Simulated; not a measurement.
A geometry optimisation was started from the structure below. C2H4Ga2 (intended: SMILES [GaH2][C]#[C][GaH2]), bond Ga4-H8 stretched by 0.9 A.

```xyz
8

Ga     2.5441     0.2910     0.6844
C      0.6496    -0.1302     0.1569
C     -0.4852    -0.3728    -0.1653
Ga    -2.3713    -0.7704    -0.7364
H      3.5988    -0.6345     0.5924
H      2.9333     1.9159     0.4075
H     -2.8526     0.1599    -2.0622
H     -4.0167    -0.4590     1.1228
```
Charge 0, spin multiplicity 1.

Q: What does the optimisation end at, by PBE0/def2-TZVP, restricted as run?

A: After 13 energy evaluations the energy has fallen by 80.3 kcal/mol and the intended bonds are there. Against the start: Newly counted as bonds: Ga4–H8 (2.50 → 1.56 Å). The end point (D2d): minimum.

Final geometry:
Distances (Å): Ga1–C2 1.915, Ga1–H5 1.561, Ga1–H6 1.561, C2–C3 1.223, C3–Ga4 1.915, Ga4–H7 1.561, Ga4–H8 1.561; angles (°): C2–Ga1–H5 118.2, C2–Ga1–H6 118.2, H5–Ga1–H6 123.7, Ga1–C2–C3 180.0, C2–C3–Ga4 180.0, C3–Ga4–H7 118.2, C3–Ga4–H8 118.2, H7–Ga4–H8 123.7.

Bonds are judged by distance (1.2 times the sum of covalent radii, 1.32 for bridging hydrogen, 1.5 where pieces are held stiffly; atoms across a flat four-ring of two O, N, S or halogen bridges, and doubly bridged s-block atoms, are not joined).
